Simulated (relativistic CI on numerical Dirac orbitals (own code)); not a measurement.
## Forbidden transitions in Bk XCV

Method of calculation: Dirac-Coulomb-Breit CI, orbitals from a KLI potential per configuration, model QED (radiative potential, 1s self-energy scaled to tabulated hydrogen-like ionisation energies), unscaled Slater integrals (own radial code, finite nucleus).

CI space (outside the closed core 1s2): 2s, 2p, 3s, 3p, 3d, 4s, 4p, 4d, 4f, 5s, 5p, 5d, 5f, 5g. Levels of other configurations are missing.

```tsv
λ vac (Å)	Lower	Upper	Type	A (s⁻¹)	log gf
0.3857	2p 2P°_1/2 [2]	5f 2F°_5/2 [20]	E2	2.28e+13	-2.52
0.4227	2p 2P°_1/2 [2]	4f 2F°_5/2 [13]	E2	3.22e+13	-2.29
0.4636	2p 2P°_3/2 [3]	5f 2F°_7/2 [23]	E2	2.73e+13	-2.15
0.5172	2p 2P°_3/2 [3]	4f 2F°_7/2 [15]	E2	4.05e+13	-1.89
1.3377	3d 2D_3/2 [7]	5g 2G_7/2 [22]	E2	7.59e+12	-1.79
1.3939	3d 2D_5/2 [8]	5g 2G_9/2 [24]	E2	8.13e+12	-1.63
```

Terms are leading LS components. Brackets give the number of a level in order of energy, since labels repeat. The list gives strong lines, with weight on those to low levels. Levels whose partners in the same complex of configurations lie outside the list can be far off, and so can their lines. Rates are taken at the computed energies, electric ones in the length gauge.

At this charge energies of transitions that change n are usually good to better than 1 %, and those within a shell (Δn = 0) to a few per cent.

Timing: the run behind this took 0.6 s of wall time on one thread (processor not recorded).
